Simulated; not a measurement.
Calculated with an electronic-structure code (gas phase, PBE0-D4/def2-TZVP geometries, no zero-point term in ΔE). CBS: MP2 limit from def2 TZ/QZ plus the TZ coupled-cluster correction, frozen cores. This one scheme is used for every species. DFT in def2-TZVPP. For Br outer-core shells are correlated without core-valence functions, which leaves a few kJ/mol of doubt a bond. Scalar relativity is left out up to krypton. Each species was taken in one conformer, which may not be the lowest.

Reaction (formal exchange of groups at a B–N bond): `NB(S)Br` + `CC` → `CCB(S)Br` + NH₃

`NB(S)Br`:

```xyz
7

N    -0.847   -0.096   -0.865
B     0.208   -0.054    0.037
S     0.004    0.729    1.659
Br    1.897   -0.850   -0.483
H    -0.761   -0.523   -1.770
H    -1.753    0.295   -0.670
H     1.251    0.500    2.091
```

`CC`:

```xyz
8

C     0.247    0.710    0.105
C    -0.247   -0.710   -0.105
H    -0.136    1.133    1.037
H     1.338    0.750    0.151
H    -0.071    1.367   -0.708
H     0.136   -1.133   -1.037
H    -1.338   -0.750   -0.151
H     0.071   -1.367    0.708
```

`CCB(S)Br`:

```xyz
11

C    -0.273   -0.909    1.153
C    -0.506    0.164    0.092
B     0.552    0.235   -1.056
S     1.188    1.737   -1.783
Br    1.237   -1.384   -1.852
H    -1.080   -0.913    1.889
H    -0.219   -1.902    0.705
H     0.664   -0.739    1.688
H    -1.468   -0.027   -0.407
H    -0.612    1.146    0.563
H     0.518    2.594   -0.992
```

NH₃:

Z-matrix (Å, degrees):
```
N
H 1 1.013
H 1 1.013 2 107.1
H 1 1.013 2 107.1 3 -114.5
```

| level | ΔE (kJ/mol) |
| --- | --- |
| PBE-D4 | 103.6 |
| r2SCAN-D4 | 108.2 |
| PBE0-D4 | 106.1 |
| ωB97X-V | 108.2 |
| MP2/def2-TZVPP | 103.8 |
| SCS-MP2/def2-TZVPP | 107.0 |
| CCSD/def2-TZVPP | 106.3 |
| HF/def2-QZVPP | 122.0 |

Task: What does CCSD(T)/CBS give? (Estimate.)

Result: the program gave: +101.8 kJ/mol. The listed levels differ from it by 1.8, 6.4, 4.3, 6.4, 2.0, 5.2, 4.5, 20.2 kJ/mol.

Largest T1 diagnostic among the species: 0.011.

The D4 term adds −6.2 kJ/mol with B3LYP and −3.8 kJ/mol with PBE0; it sums over pairs of atoms, weighted by their polarisabilities, and B3LYP, whose exchange is more repulsive, gets the larger term. In def2-TZVPP, CCSD(T) changes the Hartree–Fock value by −18.6 kJ/mol (the triples alone add −2.7 kJ/mol) and MP2 changes it by −18.4 kJ/mol.

B3LYP here is the variant with VWN-RPA as its local correlation; programs differ in this.

CCSD(T)/CBS has its own doubt, a few kJ/mol and more with outer-core shells, so smaller differences from it don't rank the levels.

Wall times of runs on species here (4 to 11 atoms): PBE-D4/def2-TZVPP single point (4 runs), 0.75 to 4.3 s each on 2 to 4 threads; r2SCAN-D4/def2-TZVPP single point (4 runs), 1.1 to 7 s each on 2 to 4 threads; wB97X-V/def2-TZVPP single point (4 runs), 1.9 to 12 s each on 2 to 4 threads; PBE0-D4/def2-TZVP vibrational analysis (3 runs), 7.5 s to 3.9 min each on 2 to 4 threads; PBE0-D4/def2-TZVP relaxation (4 runs), 2.4 to 47 s each on 2 to 4 threads; MP2/def2-QZVPP single point, 35 s on 4 threads. They ran on AMD EPYC 7R13 or Arm Neoverse V1 (where recorded). Some hosts were shared with other jobs. The program was a development build.
